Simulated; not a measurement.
Q: Excited configurations of neutral curium: one electron is placed in a higher orbital outside [Rn] 5f7 7s2. The ground configuration is [Rn] 5f7 6d1 7s2. Method: scalar-relativistic Kohn-Sham, LDA (Slater exchange, Perdew-Wang correlation), spin-polarised, spherical densities, finite nucleus; open shells are filled with parallel spins first (spin-orbit coupling, left out, can overturn this in heavy ions); Fermi nuclear charge, rms radius 5.8153 fm; computed with a radial shooting solver on a logarithmic mesh with Libxc functionals. Excitation = E - E(ground); binding = E(ion) - E, where the ion is the core of charge +1; n* = 1/sqrt(2 binding) in atomic units, and the quantum defect is n - n*.

outer orbital  excitation (eV)  binding (eV)     n*  quantum defect  eigenvalue (eV)  <r> (bohr)
6f                       4.905         0.958  3.768           2.232           -0.453       16.21
7d                       4.265         1.599  2.917           4.083           -0.787       10.67
7f                       5.192         0.672  4.501           2.499           -0.385       27.41

Estimate the row for 7p.

A: excitation (eV) 1.745; binding (eV) 4.118; n* 1.818; quantum defect 5.182; eigenvalue (eV) -2.212; <r> (bohr) 5.236. The Delta-SCF ionisation energy is 5.864 eV (NIST Atomic Spectra Database: 5.992 eV, measured). Self-interaction in the functional shifts the binding energies and quantum defects, so they are the method's values and not measured ones. Open shells are spherical and high-spin; term and fine-structure splittings are not resolved. Spin-orbit splitting is averaged out at the scalar-relativistic level.

Run times: 6 timed runs behind this took 0.5 to 0.56 s of wall time each (median 0.52 s), on one thread (processor not recorded).
